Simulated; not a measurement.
PBE exchange is replaced step by step with exact exchange (0 % is PBE, 25 % PBE0; no dispersion term), basis def2-SVP. System: Ge3C2 (the lowest singlet isomer of a short search). The state is a singlet with charge 0. Geometry: PBE-D4/def2-SVP, each spin state at its own.

The relaxed triplet has other bonds than the singlet, so its gap is one between isomers. The relaxed quintet has other bonds than the singlet, so its gap is one between isomers.

Geometry of the singlet:

```xyz
5

Ge    0.1295    2.2876   -0.7107
Ge   -0.0573   -2.3371    0.7629
Ge   -1.2083    0.0123   -0.5963
C     0.5296   -0.6291    0.4724
C     0.6065    0.6662    0.0717
```

The structure comes from a short search, and lower isomers may exist.

```csv
exact exchange (%),HOMO (eV),LUMO (eV),gap (eV),triplet − singlet (kJ/mol),quintet − singlet (kJ/mol)
10,-4.86,-3.27,1.59,27.8,212.5
40,-5.71,-2.37,3.34,17.2,209.5
```

Question: Estimate the row for 15 %.

Answer: 
```
exact exchange (%)  HOMO (eV)  LUMO (eV)  gap (eV)  triplet − singlet (kJ/mol)  quintet − singlet (kJ/mol)
                15      -5.00      -3.12      1.88                        25.9                       212.2
```

Time and hardware: 9 timed runs behind this (inputs of 5 atoms) took 2.5 to 7 s of wall time each (median 3.7 s), on 4 threads of Intel Xeon at 2.7 GHz. Launch command: `dft run in.yaml --threads 4 --pin off --events-out ev --progress --plain --max-ram 8704MiB`. The hosts were shared, so the times are rough. The program was a development build.
